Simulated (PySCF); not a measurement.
# MP2, SCS-MP2 and SOS-MP2 from spin components

System: H3NSi (SMILES N[SiH]), singlet, at a GFN2-xTB geometry. Level: MP2/aug-cc-pVDZ in PySCF. Sums are taken with unrounded values, so a last digit can differ.

PySCF was given this input:
```python
from pyscf import gto, scf, mp

mol = gto.M(
    atom='''
Si   -0.25545520    0.38837916    0.50410811
H    -0.60209363    1.47144592   -0.46443587
N     0.41416313   -0.68604256   -0.64975825
H     0.49147272   -0.52045741   -1.64375077
H     0.78785188   -1.58599880   -0.40101920
''',
    basis='aug-cc-pvdz',
    verbose=4,
    max_memory=1800,
)

mf = scf.RHF(mol)
mf.kernel()

pt = mp.MP2(mf, frozen=6)
pt.kernel()
print('E(MP2) = %.10f' % pt.e_tot)
```

It gave an SCF energy of -345.117428 Eh, a same-spin correlation energy of -0.061256 Eh and an opposite-spin one of -0.214851 Eh.

Problem. Work out the MP2, SCS-MP2 (6/5 and 1/3) and SOS-MP2 (1.3 and 0) correlation and total energies.

Solution. MP2: -0.214851 + (-0.061256) = -0.276107 Eh, total -345.393536 Eh, as the program printed. SCS-MP2: 1.2 × (-0.214851) + (-0.061256)/3 = -0.278240 Eh, total -345.395669 Eh. SOS-MP2: 1.3 × (-0.214851) = -0.279307 Eh, total -345.396735 Eh. Opposite spins carry 78 % of the MP2 correlation; same-spin pairs are already kept apart by exchange.
